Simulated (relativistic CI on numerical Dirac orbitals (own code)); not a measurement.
## Sensitivity of the levels of Ds²⁸⁺ to α and to the nuclear radius

These numbers are calculated, not measured: Dirac-Coulomb-Breit CI, KLI orbitals optimised for each configuration, derivatives by finite differences, unscaled Slater integrals, QED left out (own radial code, finite nucleus).

Configurations in the expansion (outside the closed core [Xe] 4f14 5d10): 5f2.6s2, 5f4, 5f3.6s, 5f2.6s.6p, 5f3.6p, 6s2.6p2, 5f.6s2.6p, 5f.6s.6p2. Levels of other configurations are missing.

With x = (α/α₀)² − 1 an excitation energy changes as ω = ω₀ + qx; K = 2q/ω₀ is the relative enhancement. Terms are leading LS components, so labels can repeat. The field-shift factor is F = δν/δ⟨r²⟩ for the transition from the lowest level.

Lowest level 5f4 5I_4.

```tsv
Level	ω₀ (cm⁻¹)	q (cm⁻¹)	K	F (GHz/fm²)
5f3.6s 5I°_4	18007.9	-1.366e+06	-152	8890
5f4 3F_2	22665.2	-13320	-1.18	33.5
5f3.6s 5I°_5	30536.0	-1.358e+06	-88.9	8840
5f4 5I_5	43498.0	57920	2.66	-33.4
5f3.6s 5F°_1	49795.2	-1.367e+06	-54.9	8880
5f3.6s 3D°_2	55066.3	-1.364e+06	-49.6	8870
5f4 5I_4	58059.9	-8150	-0.281	86.5
5f4 5F_1	61275.6	56480	1.84	-53.1
5f4 5I_6	62359.3	64570	2.07	-45.8
5f3.6s 5G°_2	66555.8	-1.363e+06	-41	8890
5f4 3P_0	67463.7	-55850	-1.66	326
5f4 3G_3	68188.4	49650	1.46	-15.5
5f4 3K_7	68270.7	61220	1.79	-53.9
5f4 5G_2	69724.5	53180	1.53	-42.9
5f4 3M_8	71967.9	58240	1.62	-54.3
5f4 5G_3	72101.7	49790	1.38	-16
5f3.6s 5G°_3	73866.1	-1.357e+06	-36.8	8870
5f3.6s 5I°_6	74042.7	-1.316e+06	-35.5	8910
5f4 3P_2	76995.2	39220	1.02	0.479
5f3.6s 5I°_5	77814.3	-1.317e+06	-33.8	8870
5f4 3G_5	85634.4	46090	1.08	22.4
5f2.6s2 3H_4	89657.8	-1.589e+06	-35.4	16000
5f3.6s 3G°_4	90508.0	-1.321e+06	-29.2	8910
```

At this charge transitions that keep the count of f electrons are usually good to a few per cent. Terms inside the open d or f shell come out 10 to 20 % too wide with unscaled integrals. Levels that differ in their count of f electrons can be misplaced by several ten thousand cm⁻¹, since the correlation energy of f electrons is missing or only estimated; rates across such gaps can be off by orders of magnitude.
